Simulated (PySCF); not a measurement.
# How the electrostatic solvation energy scales with the dielectric constant

System: C$_{2}$H$_{5}$BrSi (SMILES C=C[SiH2]Br), singlet, geometry from GFN2-xTB. Level: B3LYP/6-31G run with PySCF. Sums are taken with unrounded values, so a last digit can differ.

IEF-PCM at a fixed geometry gives E(solvent) - E(gas) = -3.05 kcal/mol in dimethylsulfoxide (ε = 46.826). Other solvents: acetonitrile (ε = 35.688), chloroform (ε = 4.7113).

Question: Estimate the other solvents by scaling with f(ε) = (ε - 1)/(2ε + 1) (Onsager, for a dipole).

Answer: f = 0.4842 for dimethylsulfoxide; each estimate is -3.05 × f(ε)/0.4842.
| solvent | f(ε) | estimate (kcal/mol) | IEF-PCM run (kcal/mol) |
|---|---|---|---|
| acetonitrile | 0.4793 | -3.02 | -3.01 |
| chloroform | 0.3561 | -2.24 | -2.20 |
The scaling leaves out higher multipoles, the cavity's shape and the solute's polarisation. Cavity and dispersion terms are in neither column.
